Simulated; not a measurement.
C₃H₁₂HfSSi⁻, that is (Me)3Hf-S-SiH3 with one electron more. The state is a doublet with charge -1. Geometry B3LYP-D4/def2-SVP, that of the neutral singlet; atoms count from 1.

Cartesian coordinates in Å:
```
Hf 0.3223 0.3499 0.2329
C -1.8214 0.8825 0.4294
C 1.4106 1.6801 1.6268
C 0.5885 -1.7084 1.0140
S 1.1894 0.6345 -2.0785
Si -0.1909 -0.8168 -2.8464
H -2.4514 -0.0025 0.6381
H -1.9505 1.5880 1.2734
H -2.2293 1.3729 -0.4737
H 1.0621 1.5476 2.6688
H 1.2687 2.7458 1.3649
H 2.4987 1.4782 1.6151
H 1.1930 -2.3506 0.3474
H -0.3803 -2.2179 1.1745
H 1.1077 -1.6683 1.9915
H 0.5128 -1.9820 -3.4486
H -1.0086 -1.3158 -1.6883
H -1.1212 -0.2172 -3.8414
```

In the def2 sets Hf takes a core potential; there is no spin–orbit coupling. The highest occupied level of the charge -1 doublet lies above zero (up to 1.61 eV). Energy differences disagree on whether the electron is bound (positive means bound): -0.17 eV (vertical, against the charge 0 singlet, at PBE0-D4/def2-TZVPD), but 0.05 eV at LDA (SPW92)/def2-TZVPD.

**Question.** Estimate the Mulliken populations from the PBE0/def2-TZVPD orbitals of the program.

**Answer.** 
| atom | charge (e) | spin (α − β) | d electrons |
| --- | --- | --- | --- |
| Hf1 | 0.69 | 0.87 | 1.98 |
| C2 | -1.01 | -0.01 | – |
| C3 | -0.93 | -0.09 | – |
| C4 | -1.01 | -0.01 | – |
| S5 | -0.78 | 0.03 | – |
| Si6 | 0.13 | 0.08 | – |
| H7 | 0.21 | 0.02 | – |
| H8 | 0.28 | 0.00 | – |
| H9 | 0.24 | 0.00 | – |
| H10 | 0.24 | 0.03 | – |
| H11 | 0.20 | 0.00 | – |
| H12 | 0.20 | 0.00 | – |
| H13 | 0.24 | 0.00 | – |
| H14 | 0.20 | 0.02 | – |
| H15 | 0.28 | 0.00 | – |
| H16 | -0.09 | 0.03 | – |
| H17 | 0.00 | 0.01 | – |
| H18 | -0.09 | 0.03 | – |
Mulliken values depend strongly on the basis. With diffuse functions, as here, like atoms can get unlike values, and bond orders can come out too low or too high.

**Question.** Where does the spin sit?

**Answer.** Summed by element: Hf 0.87, C -0.10, S 0.03, Si 0.08, H 0.13, of 1 unpaired in all. Largest on single atoms: Hf1 0.87, C3 -0.09, Si6 0.08.

**Question.** And the Mayer bond orders between heavy atoms (over 0.3)?

**Answer.** Hf1–C2 0.83 (2.22 Å); Hf1–C3 0.73 (2.21 Å); Hf1–C4 0.83 (2.22 Å); Hf1–S5 0.76 (2.48 Å); S5–Si6 1.20 (2.15 Å).
